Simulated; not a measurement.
A set of 12 reactions (hydrogenolysis), with CCSD(T)/CBS values in kJ/mol:

```
                                                  reaction     ΔE
           `F[C@H]1C[Si@@H]1Br` + H₂ → `FC1C[SiH2]1` + HBr   72.4
       `O=C(/C=C/O)C(F)(F)F` + H₂ → `O=C/C=C\O` + `FC(F)F`  -83.3
                        `CCCCCCCO` + H₂ → `CCCCCC` + CH₃OH  -46.1
 `F[SiH2][CH](F)[SnH3]` + H₂ → `F[CH]([SiH3])[SnH3]` + H–F  111.3
`[SiH3][CH]1[NH][GeH2]1` + H₂ → `[CH2]1[NH][GeH2]1` + SiH₄  -13.6
                         `CCCCCCCO` + H₂ → `CCCCCO` + `CC`  -59.8
`[F][Al]1[CH2][SiH]1Cl` + H₂ → `Cl[SiH]1[CH2][AlH]1` + H–F  161.1
                         `CCC(=O)O` + H₂ → `CC(=O)O` + CH₄  -66.2
                     `SC[SiH2]SS` + H₂ → `C[SiH2]SS` + H₂S  -85.3
  `[SiH3][SiH]1NC[SiH2]1` + H₂ → `C1N[SiH2][SiH2]1` + SiH₄  -17.0
  `Cl[SiH2][S][GeH2][Cl]` + H₂ → `Cl[SiH2][S][GeH3]` + HCl   59.1
                          `BC(=O)CO` + H₂ → `BC=O` + CH₃OH    0.8
```

Isolated molecules relaxed with PBE0-D4/def2-TZVP; ΔE leaves out vibrations. CBS: MP2 limit from def2 TZ/QZ plus the TZ coupled-cluster correction, frozen cores. This one scheme is used for every species. Double bonds are as drawn, so ΔE can hold a change between cis and trans. DFT in def2-TZVPP. def2 core potentials past Kr. For Br, Ge, Sn outer-core shells are correlated without core-valence functions, which leaves a few kJ/mol of doubt a bond. Scalar relativity is left out up to krypton. Each species was taken in one conformer, which may not be the lowest. Close contacts that the SMILES don't draw, and that count in the energies: O···B 1.73 Å in `BC(=O)CO`.

Give the mean, mean absolute and largest difference (level minus CCSD(T)/CBS, kJ/mol) for: PBE-D4, r2SCAN-D4, PBE0-D4, ωB97X-V, ωB97M-V, B2PLYP, PBE0, HF/def2-TZVPP, MP2/def2-TZVPP, CCSD(T)/def2-TZVPP, MP2/def2-QZVPP, SCS-MP2/def2-QZVPP, HF/CBS(def2), MP2/CBS(def2). (Best estimate.)

The program gave:
```
             level   mean  mean absolute  largest
            PBE-D4    1.2            4.0     15.6
         r2SCAN-D4    2.4            4.2      8.4
           PBE0-D4   -1.4            4.6      8.8
           ωB97X-V   -1.0            3.1     -7.4
           ωB97M-V   -0.2            3.4      7.5
            B2PLYP   -5.5            7.1    -12.2
              PBE0   -6.3            7.1    -12.6
     HF/def2-TZVPP  -18.6           19.2    -34.5
    MP2/def2-TZVPP    3.0            3.6      6.9
CCSD(T)/def2-TZVPP   -2.0            2.4     -6.5
    MP2/def2-QZVPP    4.2            4.5      8.3
SCS-MP2/def2-QZVPP   -0.3            2.9     -8.5
      HF/CBS(def2)  -18.5           19.5    -34.9
     MP2/CBS(def2)    5.0            5.2     11.2
```

The largest T1 diagnostic in the set is 0.021, for `BC=O` (customary mark 0.02).

CCSD(T)/CBS is a level of theory with its own doubt, and the functionals carry their triple-zeta basis error, so these figures describe this set and don't rank the functionals.

Wall times of runs on species here (2 to 24 atoms): PBE-D4/def2-TZVPP single point (33 runs), 0.1 to 14 s each on 2 to 4 threads, plus one NVIDIA H100 GPU for 5 of the runs; B97M-V/def2-TZVPP single point (27 runs), 0.15 to 27 s each on 2 to 4 threads, plus one NVIDIA H100 GPU for 3 of the runs; MP2/def2-QZVPP single point (23 runs), 2.8 to 39 s each on 2 to 4 threads, plus one NVIDIA H100 GPU for 6 of the runs; PBE0-D4/def2-TZVP vibrational analysis (25 runs), 0.15 s to 6.5 min each on 2 to 4 threads, plus one NVIDIA H100 GPU for one of the runs. They ran on various AMD EPYC, Arm Neoverse and Intel Xeon processors (where recorded). Some hosts and some GPUs were shared, so the times are rough. The program was a development build.
